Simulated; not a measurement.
Reactions of `O[Si](O)(O)[O][Sn]([Cl])([Cl])[Cl]`.

Computed with an electronic-structure code on PBE0-D4/def2-TZVP structures; ΔE is electronic, products minus reactants. CCSD(T)/CBS adds triple-zeta CCSD(T) − MP2 to the extrapolated MP2 energy (def2 sets, frozen cores). This one scheme is used for every species. def2 core potentials past Kr. For Sn outer-core shells are correlated without core-valence functions, which leaves a few kJ/mol of doubt a bond. Each species was taken in one conformer, which may not be the lowest.

Problem. Order these by ΔE at CCSD(T)/CBS, lowest first. (An estimate is asked.)
A. `O[Si](O)(O)[O][Sn]([Cl])([Cl])[Cl]` + `CC[N](C)[AlH2]` → `CC[N](C)[Sn]([Cl])([Cl])[Cl]` + `O[Si](O)(O)[O][AlH2]`
B. `O[Si](O)(O)[O][Sn]([Cl])([Cl])[Cl]` + `O[Si](O)(O)O[SiH2]F` → `O[Si](O)(O)[O][Sn]([Cl])([Cl])[O][Si](O)(O)O` + `F[SiH2]Cl`
C. `O[Si](O)(O)[O][Sn]([Cl])([Cl])[Cl]` + `C#N` → `N#[C][Sn]([Cl])([Cl])[Cl]` + orthosilicic acid
D. `O[Si](O)(O)[O][Sn]([Cl])([Cl])[Cl]` + `C#CC` → `C#[C][Sn]([Cl])([Cl])[Cl]` + `CO[Si](O)(O)O`
E. `O[Si](O)(O)[O][Sn]([Cl])([Cl])[Cl]` + CH₃SH → `[SH][Sn]([Cl])([Cl])[Cl]` + `CO[Si](O)(O)O`

Solution. A (-43.9 kJ/mol), E (+32.3 kJ/mol), C (+42.6 kJ/mol), B (+52.1 kJ/mol), D (+117.3 kJ/mol).

Largest T1 diagnostic: 0.014, for `C#N`.

Wall-clock times of runs on species here: PBE0-D4/def2-TZVP vibrational analysis (13 runs), 3.6 s to 6 min each. They ran on 2 to 5 threads of various AMD EPYC, Arm Neoverse and Intel Xeon processors (where recorded), plus one NVIDIA H100 GPU for 2 of the runs. Some shared hosts and GPUs; development build.
